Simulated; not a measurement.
K4+, 15 electrons, occupied as [Ne] 3s2 3p2.75 3d0.25 (fractional occupations, a model configuration).

All-electron calculation, non-relativistic Kohn-Sham, PBE, spin-unpolarised, spherical densities, point nucleus. Program: a radial shooting solver on a logarithmic mesh with Libxc functionals.

Energy parts (hartree):
part                       energy
total                  -594.09315
kinetic                 593.55872
electron-nucleus      -1376.48833
Hartree                 220.19306
exchange-correlation    -31.35660

Orbitals (lengths in bohr, moments of r in powers of bohr; r(max) is where P^2 peaks):
orbital  occ.  eigenvalue (hartree)   r(max)
1s          2             -131.2696  0.05352
2s          2             -15.22570   0.3198
2p          6             -12.64698   0.2629
3s          2              -3.28126    1.041
3p       2.75              -2.63156    1.081
3d       0.25              -1.66697    1.111
4s          0              -1.20443    2.558
4p          0              -1.01454    2.788

The highest occupied level is 3d at -45.361 eV. Virial ratio -V/T = 2.00090. Summed over all electrons, <r^2> = 9.922 bohr^2, which gives a Langevin (diamagnetic) susceptibility term of -7.86 x 10^-6 cm^3/mol. The density falls to 0.001 e/bohr^3 at r = 2.76 bohr. The electron density at the nucleus is 4555 e/bohr^3.

Run on one thread of a shared host, so times are rough (Arm Neoverse V2): 0.07 s of CPU time, 0.07 s wall, 14 iterations on 2476 mesh points.
